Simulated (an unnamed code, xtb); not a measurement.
One start, two levels: GeFCl3, start shape: square planar, trans Cl/Cl, Cl/F.

```xyz
5

Ge    -0.0050     0.0701    -0.0644
F     -0.1039     1.4482    -1.3293
Cl    -2.2361     0.4749     0.5510
Cl     0.1190    -1.6584     1.5223
Cl     2.2260    -0.3347    -0.6797
```
Charge 0, spin multiplicity 1.

With GFN2-xTB (xtb) the first stationary point (first-order saddle, 104i cm⁻¹; C2v, square planar, trans Cl/Cl, Cl/F, probably held by the symmetry of the start) lies 31.89 kJ/mol below the start; after following the imaginary mode down by a further 127.9 kJ/mol, the intended bonds are there, in a shape that is tetrahedral; point group C3v.

Q: What does PBE0/def2-TZVP, restricted (unnamed code) give from the same start?

A: The same connectivity: the first stationary point (first-order saddle, 134i cm⁻¹; C2v, square planar, trans Cl/Cl, Cl/F, probably held by the symmetry of the start) lies 95.0 kJ/mol below the start; after following the imaginary mode down by a further 208.3 kJ/mol, the intended bonds are there, in a shape that is tetrahedral; point group C3v.
Distances (Å): Ge1–F2 1.711, Ge1–Cl3 2.107, Ge1–Cl4 2.107, Ge1–Cl5 2.107; angles (°): F2–Ge1–Cl3 107.6, F2–Ge1–Cl4 107.6, F2–Ge1–Cl5 107.6, Cl3–Ge1–Cl4 111.3, Cl3–Ge1–Cl5 111.3, Cl4–Ge1–Cl5 111.3.  Bonds are judged by distance (1.2 times the sum of covalent radii, 1.32 for bridging hydrogen, 1.5 where pieces are held stiffly; atoms across a flat four-ring of two O, N, S or halogen bridges, and doubly bridged s-block atoms, are not joined).
